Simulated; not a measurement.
The numbers below are computed, except where a source is named.
Species: Sg2+. Configuration: [Rn] 5f14 6d3 7s1. Code: a radial shooting solver on a logarithmic mesh with Libxc functionals. Model: scalar-relativistic Kohn-Sham, PBEsol, spin-unpolarised, spherical densities, finite nucleus; Fermi nuclear charge, rms radius 5.97 fm (estimated from 0.836 A^(1/3) + 0.57 fm).

Unscreened Slater integrals over Kohn-Sham orbitals (cm^-1).

integral    value
F0(6d,6d)   96582
F2(6d,6d)   51227
F4(6d,6d)   34070
F0(6d,7s)   82182
G2(6d,7s)   31295
F0(6d,5f)  121250
F2(6d,5f)   35286
F4(6d,5f)   17545
G1(6d,5f)   14331
G3(6d,5f)   11910
G5(6d,5f)  9320.1
F0(6d,6p)  112760
F2(6d,6p)   53588
G1(6d,6p)   58675
G3(6d,6p)   36779
F0(7s,7s)   74439
F0(7s,5f)   94314
G3(7s,5f)  4626.0
F0(7s,6p)   89820
G1(7s,6p)   10653
F0(5f,5f)  230970
F2(5f,5f)  116240
F4(5f,5f)   76740
F6(5f,5f)   56707
F0(5f,6p)  168830
F2(5f,6p)   69810
G2(5f,6p)   38374
G4(5f,6p)   29485
F0(6p,6p)  145050
F2(6p,6p)   79443

Derived for the open shells (J is the average intra-shell exchange parameter used in DFT+U). 6d: Racah B = F2/49 - 5 F4/441 = 659.2 cm^-1, C = 35 F4/441 = 2704 cm^-1, C/B = 4.10, F4/F2 = 0.665, J = (F2 + F4)/14 = 6093 cm^-1.

The calculation behind this took 0.24 s (wall time) on one thread (processor not recorded).
